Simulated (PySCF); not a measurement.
**Substituent chemical shifts**

Parent skeleton `[SH:1][SiH2:2][NH:3][CH:4]1[CH2:5][CH2:6]1`; one hydrogen on atom 4 is replaced by X. Hydrogens on one atom are averaged.

- structure optimised with GFN2-xTB
- shieldings: GIAO PBE0/pcSseg-1
- run in PySCF
- equivalent nuclei averaged, non-relativistic Hamiltonian, gas phase, one conformer

δ = σ(ref) − σ, references computed at the same level: CS2 for ³³S; ²⁹Si, ¹³C, ¹H against TMS; ¹⁵N against NH3.

Parent (X = H): S1 -235.4, Si2 -33.8, N3 52.3, C4 25.6, C5/C6 10.9, H(S1) 0.18, H(Si2) 5.17, H(C5)/H(C6) 0.48 ppm. Effects are Δδ = δ(X) − δ(H), positive for deshielding.

(1) Order these by the shift of S1, most shielded first.
A. X = CH2NH2
B. X = ethynyl
C. X = CH=NMe
D. X = C2H5
E. X = CH2CN

(2) Order these by the shift of Si2, most shielded first.
A. X = CH=NMe
B. X = C2H5
C. X = ethynyl
D. X = CH2CN
E. X = CH2NH2

## Answers

(1) B (-38.1 ppm), C (-24.5 ppm), E (-11.4 ppm), D (-7.3 ppm), A (-1.2 ppm).

(2) B (-6.6 ppm), A (-4.3 ppm), D (-2.0 ppm), C (-0.1 ppm), E (+3.5 ppm).

Experimental scales use liquid or dissolved standards, which lie at an offset from isolated NH3 (liquid NH3: subtract about 20 ppm).

Timing: 7 timed runs behind this (PBE0/pcSseg-1 NMR shielding; inputs of 15 to 22 atoms) took 35 to 96 s of wall time each (median 86 s), on one thread of Arm Neoverse N1. The hosts were shared with other jobs.
